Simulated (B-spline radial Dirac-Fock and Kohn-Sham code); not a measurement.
## Magnetic form factor of the 5d shell of No²⁶⁺

System: No²⁶⁺ in the configuration [Xe] 4f14 5d8.

Method: Dirac-Fock densities. Computed with a radial B-spline solver. ⟨j_K⟩ is the integral of the 5d radial density with the spherical Bessel function j_K(4πsr), s = sin θ/λ.

```csv
s (Å⁻¹),⟨j0⟩,⟨j2⟩,⟨j4⟩
0,1.0000,0.0000,0.0000
0.05,0.9914,0.0034,0.0000
0.1,0.9661,0.0135,0.0001
0.15,0.9250,0.0296,0.0003
0.2,0.8700,0.0507,0.0009
0.25,0.8032,0.0756,0.0022
0.3,0.7274,0.1029,0.0044
0.35,0.6454,0.1310,0.0077
0.4,0.5602,0.1584,0.0124
0.45,0.4746,0.1836,0.0185
0.5,0.3912,0.2054,0.0260
0.6,0.2402,0.2353,0.0451
0.7,0.1200,0.2439,0.0678
0.8,0.0363,0.2316,0.0911
0.9,-0.0120,0.2027,0.1117
1,-0.0308,0.1634,0.1267
1.1,-0.0285,0.1204,0.1343
1.2,-0.0137,0.0795,0.1340
1.4,0.0256,0.0184,0.1127
1.6,0.0512,-0.0082,0.0764
```

Radial moments of the shell: ⟨r²⟩ = 0.4670, ⟨r⁴⟩ = 0.3047, ⟨r⁶⟩ = 0.2550 in powers of bohr.
